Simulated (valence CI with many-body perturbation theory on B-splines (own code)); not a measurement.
Which ion has this spectrum?

A relativistic CI+MBPT calculation for an atom or ion with 51 electrons gives these levels (cm⁻¹):

```csv
J,Parity,E,g
5/2,odd,0.0,0.75
7/2,odd,146785,0.97
5/2,odd,159132,0.91
3/2,odd,166589,0.84
1/2,odd,182491,-0.08
15/2,odd,191198,0.99
9/2,odd,196002,1.00
11/2,odd,209100,1.00
13/2,odd,214736,0.99
7/2,odd,225880,1.08
9/2,odd,248875,1.08
5/2,odd,266768,1.26
11/2,odd,276477,1.11
3/2,odd,288080,1.51
```

The energies are calculated, and their last digits are not significant.

(1) Which is it?
A. Es48+
B. Md50+
C. Cf47+
D. Fm49+

Answers

(1) D. Fm49+, ground level (4f5/2^5) J=5/2.

Timing: the run behind this took 12 min of wall time on one thread of Intel Xeon Platinum 8259CL (Skylake/Cascade Lake). The host was shared with other jobs, which can slow a run.
